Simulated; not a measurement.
Calculated with an electronic-structure code (gas phase, PBE0-D4/def2-TZVP geometries, no zero-point term in ΔE). CCSD(T)/CBS is the MP2 limit (def2-TZVPP, def2-QZVPP) plus CCSD(T) − MP2 in def2-TZVPP, frozen cores. For Ge outer-core shells are correlated without core-valence functions, which leaves a few kJ/mol of doubt a bond. Scalar relativity is left out up to krypton. One conformer a species, not always the lowest.

Consider the germylene formation by 1,1-elimination: `O=C(O)[CH2][GeH3]` → `[GeH2]` + acetic acid.

```csv
species,SCS-MP2/def2-QZVPP energy (Eh)
`O=C(O)[CH2][GeH3]`,-2305.81512
`[GeH2]`,-2076.98143
`CC(=O)O`,-228.77182
```

Problem. Work out ΔE.

Solution. ΔE = (-2076.98143) + (-228.77182) − (-2305.81512) = 0.06187 Eh = +162.4 kJ/mol. CCSD(T)/CBS gives +159.1 kJ/mol.

Largest T1 diagnostic among the species: 0.015.

In def2-TZVPP, CCSD(T) changes the Hartree–Fock value by +39.6 kJ/mol (the triples alone add +6.2 kJ/mol) and MP2 changes it by +57.4 kJ/mol. The D4 term adds +13.8 kJ/mol with B3LYP and +7.5 kJ/mol with PBE0; it sums over pairs of atoms, weighted by their polarisabilities, and B3LYP, whose exchange is more repulsive, gets the larger term.

B3LYP here is the variant with VWN-RPA as its local correlation; programs differ in this.

Wall times of runs on species here (3 to 11 atoms): PBE0-D4/def2-TZVPP single point (3 runs), 0.55 to 2.6 s each on 2 to 4 threads; PBE0-D4/def2-TZVP vibrational analysis (2 runs), 3 to 43 s each on 2 threads. The processor was Arm Neoverse V2 (where recorded). Some hosts were shared, and the program was a development build.
